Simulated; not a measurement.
Reactions of CH7FOSi2, SMILES `CO[SiH](F)[SiH3]`.

Program: an electronic-structure code. Geometries: PBE0-D4/def2-TZVP. ΔE: electronic, gas phase. CBS: MP2 limit from def2 TZ/QZ plus the TZ coupled-cluster correction, frozen cores. This one scheme is used for every species, atoms too. DFT in def2-TZVPP. Open shells (•) are unrestricted, without spin–orbit coupling. Spin–orbit coupling would lower the free atoms: a little for C, F, O, Si. Bonds to As, Ge are less sure, by a few kJ/mol each and by 10 to 20 or more in all where they break to atoms, as the def2 sets lack core-valence functions. Scalar relativity is left out up to krypton. Each species was taken in one conformer, which may not be the lowest.

```csv
reaction,PBE-D4 (kcal/mol),ωB97X-V (kcal/mol),CCSD(T)/CBS(def2) (kcal/mol)
`CO[SiH](F)[SiH3]` → C• + F• + 7 H• + O• + 2 Si•,1018.6,1020.8,1018.5
`CO[SiH](F)[SiH3]` + `CO[AsH2]` → `CO[AsH][SiH3]` + `CO[SiH2]F`,-4.3,-4.8,-6.2
`CO[SiH](F)[SiH3]` + HCl → `CO[SiH]([SiH3])Cl` + H–F,7.3,9.5,8.4
`CO[SiH](F)[SiH3]` + `O[CH]1[S][GeH2]1` → `CO[SiH](O)[SiH3]` + `F[CH]1[S][GeH2]1`,8.8,9.2,10.5
`CO[SiH](F)[SiH3]` + H–F → `F[SiH](F)[SiH3]` + CH₃OH,-8.3,-8.8,-7.8
`CO[SiH](F)[SiH3]` + `COCC=O` → `O=C[SiH](F)[SiH3]` + `COCOC`,32.7,35.7,36.6
`CO[SiH](F)[SiH3]` + H₂S → `F[SiH]([SiH3])S` + CH₃OH,6.9,10.5,10.2
`CO[SiH](F)[SiH3]` → `FC[SiH2]O[SiH3]`,16.5,13.3,13.8
`CO[SiH](F)[SiH3]` → `[CH2]` (triplet) + `O[SiH](F)[SiH3]`,93.3,94.9,91.0
`CO[SiH](F)[SiH3]` → `F[SiH2][SiH3]` + `C=O`,50.2,52.7,52.3
```

Largest T1 diagnostic: 0.015, for `C=O`.

Wall times of runs on species here (2 to 13 atoms): PBE-D4/def2-TZVPP single point (22 runs), 0.2 to 5.5 s each; wB97X-V/def2-TZVPP single point (22 runs), 0.4 to 22 s each; PBE0-D4/def2-TZVP relaxation (22 runs), 0.6 s to 7.6 min each; PBE0-D4/def2-TZVP vibrational analysis (19 runs), 1.2 s to 13 min each. They ran on 2 to 4 threads of various AMD EPYC, Arm Neoverse and Intel Xeon processors (where recorded). Some hosts were shared with other jobs. The program was a development build.
